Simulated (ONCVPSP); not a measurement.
**Pseudopotential generation for Sr (Z = 38): ONCV, LDA (Perdew-Wang 92), non-relativistic.**

* Element: strontium
* Generator: ONCVPSP 4.0.1
* Type: optimised norm-conserving Vanderbilt (ONCV)
* Functional: LDA (Perdew-Wang 92)
* Relativity: non-relativistic
* Frozen core: [Ar] 3d10
* Valence charge: 10
* Reference configuration: 4s2 4p6 5s1 (charge +1)
* Partial waves: 4s+5s: rc 2.05 bohr, ncon 4, nbas 7, qcut 5.5 1/bohr, 3 projectors, debl 2 Ha; 4p: rc 2.25 bohr, ncon 3, nbas 6, qcut 7.4 1/bohr, 2 projectors, debl 1 Ha; d scattering state at 0.31 Ha: rc 2.10 bohr, ncon 4, nbas 9, qcut 4.5 1/bohr, 3 projectors, debl 3.8 Ha
* Local potential: polynomial inside 1.40 bohr (lpopt 5, dvloc0 0 Ha)
* Core correction: none

In the p channel the program set the typed energies aside and used -1.075, 0.250 Ha. In the d channel the program set the typed energies aside and used 0.050, 3.850, 7.650 Ha.

Results:

```
Cutoffs needed           : 11 Ha and 14 Ha (the cutoffs (Ha) at which the residual kinetic energy of the hardest occupied pseudo-wave falls to 1 and 0.1 mHa per electron) The cutoffs count occupied waves only; projector 2 of the d channel, the hardest unoccupied one, needs 33 Ha at the loose tolerance.
Ghost test               : no bound ghost flagged; GHOST(+) flagged for s at 223.4 eV, d at 226.2 eV
Largest excitation error : -0.2 meV (all-electron minus pseudo) for 4s2 4p6 5s0, out of 4 test configurations
```

Generation and tests took about 3.3 s on one core of a shared server CPU.
